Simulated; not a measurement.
Two isomers of C2H5NOSi: A = `NC1=C[SiH2]O1`, B = `[SiH3]C1=NCO1`.

Gas-phase electronic energies from the program, PBE0-D4/def2-TZVP geometries. CCSD(T)/CBS adds triple-zeta CCSD(T) − MP2 to the extrapolated MP2 energy (def2 sets, frozen cores). DFT in def2-TZVPP. B3LYP here is the variant with VWN-RPA as its local correlation; programs differ in this. One conformer a species, not always the lowest.

A:

```xyz
10

N     1.605    0.352    0.917
C     0.449    0.116    0.256
C    -0.781    0.705    0.247
Si   -1.145   -0.519   -1.030
O     0.493   -0.912   -0.650
H     1.565    0.928    1.738
H     2.279   -0.394    0.918
H    -1.137    1.534    0.831
H    -2.045   -1.672   -0.767
H    -1.283   -0.138   -2.459
```

B:

```xyz
10

Si    0.440    1.394   -1.113
C    -0.035   -0.078   -0.027
N    -0.538   -1.232   -0.294
C    -0.461   -1.454    1.141
O     0.105   -0.123    1.337
H    -0.770    1.866   -1.826
H     0.975    2.455   -0.229
H     1.468    0.952   -2.085
H     0.241   -2.230    1.450
H    -1.425   -1.550    1.644
```

(1) Which is lower in electronic energy at CCSD(T)/CBS, and by how much? (An estimate is asked.)

(2) Give E(B) − E(A) in kcal/mol with HF/def2-TZVPP, B3LYP, PBE-D4, B2PLYP, MP2/def2-TZVPP, CCSD/def2-TZVPP, CCSD(T)/def2-TZVPP. (An estimate is asked.)

Largest T1 diagnostic: 0.015.

Results:

(1) Computed: A, by 44.6 kcal/mol.

(2) Computed: HF/def2-TZVPP 46.2, B3LYP 44.0, PBE-D4 42.8, B2PLYP 44.5, MP2/def2-TZVPP 45.9, CCSD/def2-TZVPP 43.5, CCSD(T)/def2-TZVPP 42.5. None reverses the order clearly.

From PBE to PBE0 (25 % exact exchange), in def2-TZVPP and without D4, E(B) − E(A) moves by +3.3 kcal/mol.

Wall-clock times of runs on species here (10 atoms): PBE-D4/def2-TZVPP single point (2 runs), 2.1 to 2.4 s each; PBE0-D4/def2-TZVPP single point (2 runs), 2.2 to 2.9 s each; PBE0-D4/def2-TZVP relaxation (2 runs), 16 to 22 s each; CCSD(T)/def2-TZVPP single point (2 runs), 82 to 99 s each; PBE0-D4/def2-TZVP vibrational analysis, 2.3 min. They ran on 4 threads of Arm Neoverse V2 or virtual AMD Turin. The hosts were shared with other jobs. The program was a development build.
